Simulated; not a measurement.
Problem. Method: non-relativistic Kohn-Sham, LDA (Slater exchange, Perdew-Wang correlation), spin-unpolarised, spherical densities, point nucleus; computed with a radial shooting solver on a logarithmic mesh with Libxc functionals. Response by self-consistent Sternheimer equations with the Hartree and adiabatic LDA kernel. For heavy and open-shell atoms this level of theory can miss by tens of per cent. Rank Hf2+, Sb2+, H, F, Sr3+, Rf3+ (NIST ground configurations) by static dipole polarisability, largest first.

Solution. Rf3+ 31.66, Sb2+ 16.58, Hf2+ 13.28, H 7.542, Sr3+ 4.591, F 4.202 bohr^3.

Time and hardware: 6 timed runs behind this took 0.04 to 0.95 s of wall time each (median 0.42 s), on one thread (processor not recorded).
